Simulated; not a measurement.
The structure below was handed to an optimiser as a first guess. [Ti(OH)3]+, multiplicity 1.

```xyz
7

Ti     0.0169    -0.0015    -0.0106
O      1.5167    -0.2343    -0.6349
H      2.3384    -0.3933    -1.0383
O     -0.4210    -0.7329     1.4714
H     -0.6914    -1.0945     2.3062
O     -1.1036     0.9414    -0.7776
H     -1.6560     1.5151    -1.3162
```
Charge +1, spin multiplicity 1.

Does this structure survive relaxation with B3LYP (VWN5)/def2-TZVP, unrestricted, and what comes out?

After 11 energy evaluations the energy has fallen by 11.2 kcal/mol and the intended bonds are there, in a shape that is pyramidal, angles summing to 348°. The end point (C3): minimum.

Final geometry:
Bond lengths (Å): Ti1–O2 1.740, Ti1–O4 1.740, Ti1–O6 1.740, O2–H3 0.968, O4–H5 0.968, O6–H7 0.968; angles (°): O2–Ti1–O4 116.1, O2–Ti1–O6 116.1, O4–Ti1–O6 116.1, Ti1–O2–H3 154.1, Ti1–O4–H5 154.1, Ti1–O6–H7 154.1.

No other multiplicity that converged ends lower. At the end point <S²> = 0.00. Bonds are judged by distance (1.2 times the sum of covalent radii, 1.32 for bridging hydrogen, 1.5 where pieces are held stiffly; atoms across a flat four-ring of two O, N, S or halogen bridges, and doubly bridged s-block atoms, are not joined).
